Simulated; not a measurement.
Values are calculated unless marked as measured or tabulated.
Species: Mt. Configuration: [Rn] 5f14 6d7 7s2 (a chosen configuration; the ground configuration is not known).

Level of theory: scalar-relativistic Kohn-Sham, LDA (Slater exchange, Perdew-Zunger correlation), spin-polarised, spherical densities, point nucleus; open shells are filled with parallel spins first (spin-orbit coupling, left out, can overturn this in heavy ions) (a radial shooting solver on a logarithmic mesh with Libxc functionals).

Energy parts (eV):
total: -1188627.13
kinetic: 1559488.60
electron-nucleus: -3157688.39
Hartree: 426679.03
exchange-correlation: -17106.38

Orbitals (lengths in bohr, moments of r in powers of bohr; <r^-3> diverges for s and p1/2):
| orbital | occ. | eigenvalue (eV) | <1/r> | <r^-3> | <r^4> |
|---|---|---|---|---|---|
| 1s up | 1 | -179506.6 | 178.1 | - | 7.266e-08 |
| 1s down | 1 | -179506.5 | 178.1 | - | 7.266e-08 |
| 2s up | 1 | -36059.92 | 41.89 | - | 9.028e-06 |
| 2s down | 1 | -36059.84 | 41.89 | - | 9.028e-06 |
| 2p up | 3 | -27442.86 | 30.21 | 102000 | 0.00001058 |
| 2p down | 3 | -27442.78 | 30.21 | 102000 | 0.00001058 |
| 3s up | 1 | -9579.635 | 14.96 | - | 0.0003213 |
| 3s down | 1 | -9579.595 | 14.96 | - | 0.0003213 |
| 3p up | 3 | -7276.034 | 11.80 | 26540 | 0.0004647 |
| 3p down | 3 | -7275.994 | 11.80 | 26540 | 0.0004647 |
| 3d up | 5 | -5830.679 | 10.67 | 2419 | 0.0003718 |
| 3d down | 5 | -5830.619 | 10.67 | 2419 | 0.0003718 |
| 4s up | 1 | -2687.361 | 6.534 | - | 0.006052 |
| 4s down | 1 | -2687.291 | 6.534 | - | 0.006052 |
| 4p up | 3 | -1942.991 | 5.342 | 7605 | 0.009674 |
| 4p down | 3 | -1942.922 | 5.342 | 7605 | 0.009673 |
| 4d up | 5 | -1392.947 | 4.790 | 650.9 | 0.01177 |
| 4d down | 5 | -1392.869 | 4.790 | 650.9 | 0.01177 |
| 4f up | 7 | -870.0033 | 4.438 | 152.5 | 0.01093 |
| 4f down | 7 | -869.9294 | 4.438 | 152.5 | 0.01093 |
| 5s up | 1 | -674.1435 | 3.080 | - | 0.08962 |
| 5s down | 1 | -673.9930 | 3.080 | - | 0.08962 |
| 5p up | 3 | -428.3864 | 2.525 | 2132 | 0.1635 |
| 5p down | 3 | -428.2426 | 2.525 | 2132 | 0.1634 |
| 5d up | 5 | -230.9025 | 2.146 | 158.7 | 0.2895 |
| 5d down | 5 | -230.7412 | 2.146 | 158.7 | 0.2888 |
| 5f up | 7 | -50.0686 | 1.677 | 25.26 | 0.8783 |
| 5f down | 7 | -49.7398 | 1.681 | 25.38 | 0.8619 |
| 6s up | 1 | -113.7553 | 1.365 | - | 1.726 |
| 6s down | 1 | -113.1061 | 1.369 | - | 1.706 |
| 6p up | 3 | -51.2936 | 1.038 | 388.1 | 4.694 |
| 6p down | 3 | -50.1700 | 1.043 | 393.1 | 4.640 |
| 6d up | 5 | -6.6412 | 0.6595 | 14.02 | 39.70 |
| 6d down | 2 | -5.3352 | 0.6502 | 13.70 | 46.99 |
| 7s up | 1 | -8.8655 | 0.4796 | - | 98.74 |
| 7s down | 1 | -7.8797 | 0.4668 | - | 112.7 |

The highest occupied level is 6d down at -5.335 eV. Summed over all electrons, <r^2> = 81.60 bohr^2, which gives a Langevin (diamagnetic) susceptibility term of -64.6 x 10^-6 cm^3/mol. The density falls to 0.001 e/bohr^3 at r = 4.53 bohr.

The calculation behind this took 0.31 s on one thread (processor not recorded).
